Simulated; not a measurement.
Results of a calculation; reference values are marked as such.
Cm1.7+, configuration [Rn] 5f7 7s1.3 (fractional occupations, a model configuration). Code: a radial shooting solver on a logarithmic mesh with Libxc functionals. Model: Dirac Kohn-Sham, BLYP, spin-unpolarised, spherical densities, point nucleus; open shells fill j = l - 1/2 first.

Radial electron density D(r) = 4 pi r^2 rho(r):

r (bohr),D(r) (e/bohr)
0.002531,82.59
0.002946,94.66
0.003458,107.8
0.004058,120.6
0.004724,131.9
0.005543,142.0
0.006505,149.1
0.007573,152.5
0.008887,152.2
0.01043,148.2
0.01214,142.3
0.01425,136.1
0.01672,133.0
0.01946,135.4
0.02284,145.0
0.0268,160.3
0.0312,175.7
0.03662,186.5
0.04297,186.2
0.05003,175.5
0.05871,160.2
0.06889,152.3
0.0802,158.4
0.09412,174.5
0.1105,184.3
0.1286,174.1
0.1509,146.0
0.1771,121.1
0.2061,117.6
0.2419,130.0
0.2839,134.5
0.3305,116.6
0.3878,83.71
0.4551,57.52
0.5298,47.34
0.6218,44.62
0.7297,39.92
0.8494,31.96
0.9968,23.63
1.17,17.61
1.362,13.46
1.598,9.588
1.875,6.114
2.183,3.598
2.562,1.956
3.007,1.093
3.5,0.6496
4.108,0.3540
4.82,0.1614
5.612,0.05980
6.585,0.01520
7.728,0.002635
8.996,0.0003328

D(r) has 4 maxima, at r = 0.00807, 0.0397, 0.111, 0.273 bohr, and minima at 0.0170, 0.0694, 0.195 bohr, inside which lie 2.10, 10.82, 30.17 electrons.

Run time: the calculation behind this took 0.22 s on one thread (processor not recorded).
